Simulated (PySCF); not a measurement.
A species of formula C6H18InN has this rotational fingerprint, computed with PySCF, PBE0-D3(BJ)/def2-SVP geometry optimisation, gas phase, def2 core potentials past Kr:

- Rotational constants: A = 1445, B = 773.9, C = 688.7 MHz
- Dipole components: |μa| = 4.57 D, |μb| = 0.63 D, |μc| = 0.31 D
- Inertial defect: -268.98 u·Å²
- κ: -0.77

Task: Which structure is it? (One computed conformer of each.)
A. `C[CH2][In](<-[NH3])([CH2]C)[CH2]C` (In(NH3)Et3)
B. In(NEt3)H3, `[H][In]([H])([H])<-[N](CC)(CC)CC`
C. In(NMe3)Me3, `C[N](C)(C)->[In]([CH3])([CH3])[CH3]`

Result: B. It is [H][In]([H])([H])<-[N](CC)(CC)CC, an asymmetric top, point group C1. The candidates at the same level (rigid rotor, commonest isotopes):

| SMILES | A (MHz) | B (MHz) | C (MHz) | μa (D) | μb (D) | μc (D) | Δ (u·Å²) | point group | rotor |
| --- | --- | --- | --- | --- | --- | --- | --- | --- | --- |
| C[CH2][In](<-[NH3])([CH2]C)[CH2]C | 1118 | 1113 | 748.8 | 0.05 | 0.01 | 3.81 | -231.16 | C3 | oblate symmetric top |
| C[N](C)(C)->[In]([CH3])([CH3])[CH3] | 1502 | 934.3 | 932.8 | 3.73 | 0.00 | 0.00 | -335.68 | C3 | prolate symmetric top |
| [H][In]([H])([H])<-[N](CC)(CC)CC | 1445 | 773.9 | 688.7 | 4.57 | 0.63 | 0.31 | -268.98 | C1 | asymmetric top |

`C[CH2][In](<-[NH3])([CH2]C)[CH2]C` has B 44 % too high; `C[N](C)(C)->[In]([CH3])([CH3])[CH3]` has C 35 % too high. No structure here is proved a minimum.

Cost: 3 timed runs behind this (PBE0-D3(BJ)/def2-SVP geometry optimisation; inputs of 26 atoms) took 4.5 to 20 min of wall time each, on one thread of various AMD EPYC, Arm Neoverse and Intel Xeon processors. The hosts were shared, so the times are rough.
